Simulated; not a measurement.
Results of a calculation; reference values are marked as such.
All-electron atom: Rn2.25+ in [Hg] 6p(up 2.75, down 1) (fractional occupations, a model configuration).

Level of theory: scalar-relativistic Kohn-Sham, PBE, spin-polarised, spherical densities, finite nucleus; Fermi nuclear charge, rms radius 5.6915 fm (a radial shooting solver on a logarithmic mesh with Libxc functionals).

Energy parts (hartree):
total: -23545.9850
kinetic: 26980.3830
electron-nucleus: -58988.6492
Hartree: 8881.0113
exchange-correlation: -418.7302

Orbitals (lengths in bohr, moments of r in powers of bohr; r(max) is where P^2 peaks):
1s up: occ. 1; eigenvalue (hartree) -3622.560; <r> 0.01504; r(max) 0.009128; <1/r> 109.2
1s down: occ. 1; eigenvalue (hartree) -3622.558; <r> 0.01504; r(max) 0.009128; <1/r> 109.2
2s up: occ. 1; eigenvalue (hartree) -660.4158; <r> 0.06326; r(max) 0.05343; <1/r> 25.70
2s down: occ. 1; eigenvalue (hartree) -660.4151; <r> 0.06326; r(max) 0.05343; <1/r> 25.70
2p up: occ. 3; eigenvalue (hartree) -560.3831; <r> 0.05800; r(max) 0.04490; <1/r> 22.18
2p down: occ. 3; eigenvalue (hartree) -560.3819; <r> 0.05800; r(max) 0.04490; <1/r> 22.18
3s up: occ. 1; eigenvalue (hartree) -162.6080; <r> 0.1632; r(max) 0.1508; <1/r> 9.515
3s down: occ. 1; eigenvalue (hartree) -162.6070; <r> 0.1632; r(max) 0.1508; <1/r> 9.515
3p up: occ. 3; eigenvalue (hartree) -134.3061; <r> 0.1660; r(max) 0.1519; <1/r> 8.506
3p down: occ. 3; eigenvalue (hartree) -134.3050; <r> 0.1660; r(max) 0.1519; <1/r> 8.506
3d up: occ. 5; eigenvalue (hartree) -107.1237; <r> 0.1506; r(max) 0.1239; <1/r> 7.949
3d down: occ. 5; eigenvalue (hartree) -107.1226; <r> 0.1506; r(max) 0.1239; <1/r> 7.949
4s up: occ. 1; eigenvalue (hartree) -39.40192; <r> 0.3567; r(max) 0.3375; <1/r> 4.123
4s down: occ. 1; eigenvalue (hartree) -39.40027; <r> 0.3567; r(max) 0.3375; <1/r> 4.123
4p up: occ. 3; eigenvalue (hartree) -30.13072; <r> 0.3816; r(max) 0.3577; <1/r> 3.680
4p down: occ. 3; eigenvalue (hartree) -30.12897; <r> 0.3816; r(max) 0.3577; <1/r> 3.680
4d up: occ. 5; eigenvalue (hartree) -19.92485; <r> 0.3987; r(max) 0.3622; <1/r> 3.318
4d down: occ. 5; eigenvalue (hartree) -19.92289; <r> 0.3987; r(max) 0.3622; <1/r> 3.318
4f up: occ. 7; eigenvalue (hartree) -8.80176; <r> 0.4071; r(max) 0.3207; <1/r> 2.951
4f down: occ. 7; eigenvalue (hartree) -8.79958; <r> 0.4071; r(max) 0.3207; <1/r> 2.951
5s up: occ. 1; eigenvalue (hartree) -8.23788; <r> 0.7689; r(max) 0.7198; <1/r> 1.791
5s down: occ. 1; eigenvalue (hartree) -8.23317; <r> 0.7689; r(max) 0.7198; <1/r> 1.790
5p up: occ. 3; eigenvalue (hartree) -5.53077; <r> 0.8704; r(max) 0.8006; <1/r> 1.544
5p down: occ. 3; eigenvalue (hartree) -5.52616; <r> 0.8700; r(max) 0.8007; <1/r> 1.544
5d up: occ. 5; eigenvalue (hartree) -2.53247; <r> 1.074; r(max) 0.9344; <1/r> 1.223
5d down: occ. 5; eigenvalue (hartree) -2.52298; <r> 1.070; r(max) 0.9340; <1/r> 1.227
6s up: occ. 1; eigenvalue (hartree) -1.60156; <r> 1.803; r(max) 1.631; <1/r> 0.7172
6s down: occ. 1; eigenvalue (hartree) -1.55717; <r> 1.794; r(max) 1.620; <1/r> 0.7231
6p up: occ. 2.75; eigenvalue (hartree) -1.02603; <r> 2.218; r(max) 1.974; <1/r> 0.5727
6p down: occ. 1; eigenvalue (hartree) -0.97556; <r> 2.228; r(max) 1.967; <1/r> 0.5718

The highest occupied level is 6p down at -26.546 eV. The density falls to 0.001 e/bohr^3 at r = 3.95 bohr. Spin moment in Bohr magnetons: 1.75. Summed over all electrons, <r^2> = 53.93 bohr^2, which gives a Langevin (diamagnetic) susceptibility term of -42.7 x 10^-6 cm^3/mol. The spin density at the nucleus is -14.10 e/bohr^3 (1s -1.15, 2s 0.38, 3s 0.41, 4s 0.21, 5s 0.95, 6s -14.91).

Run time: the run behind this needed 0.32 s (wall time) on one thread (processor not recorded).
